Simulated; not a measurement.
CH6GeSSi can be A, `S[SiH]1[CH2][GeH2]1`, or B, `[SiH3][C](=S)[GeH3]`.

Gas-phase electronic energies from the program, PBE0-D4/def2-TZVP geometries. CBS: MP2 limit from def2 TZ/QZ plus the TZ coupled-cluster correction, frozen cores. DFT in def2-TZVPP. B3LYP here is the variant with VWN-RPA as its local correlation; programs differ in this. For Ge outer-core shells are correlated without core-valence functions, which leaves a few kJ/mol of doubt a bond. Scalar relativity is left out up to krypton. Each species was taken in one conformer, which may not be the lowest.

**Question.** Which is lower in electronic energy at CCSD(T)/CBS, and by how much? (Estimate.)

**Answer.** Computed: A, by 109.4 kJ/mol.

**Question.** Give E(B) − E(A) in kJ/mol with MP2/def2-TZVPP, B3LYP-D4, ωB97M-V, HF/def2-TZVPP, B3LYP, B2PLYP, PBE0-D4. (Best estimate.)

**Answer.** The calculation gave: MP2/def2-TZVPP 109.5, B3LYP-D4 101.0, ωB97M-V 115.4, HF/def2-TZVPP 85.2, B3LYP 102.2, B2PLYP 101.6, PBE0-D4 134.5. None reverses the order clearly.

Largest T1 diagnostic: 0.014.

From PBE to PBE0 (25 % exact exchange), in def2-TZVPP and without D4, E(B) − E(A) moves by +7.9 kJ/mol. In def2-TZVPP, CCSD(T) changes the Hartree–Fock value by +15.6 kJ/mol (the triples alone add −2.0 kJ/mol) and MP2 changes it by +24.3 kJ/mol.

Wall-clock times of runs on species here (10 atoms): PBE0-D4/def2-TZVPP single point (2 runs), 3.4 to 4 s each; B3LYP-D4/def2-TZVPP single point (2 runs), 4.8 to 6 s each; PBE0-D4/def2-TZVP relaxation (2 runs), 23 to 34 s each; CCSD(T)/def2-TZVPP single point (2 runs), 92 s to 2.8 min each. They ran on 4 threads of Arm Neoverse V1 or Intel Xeon Platinum 8488C. The hosts were shared, and the program was a development build.
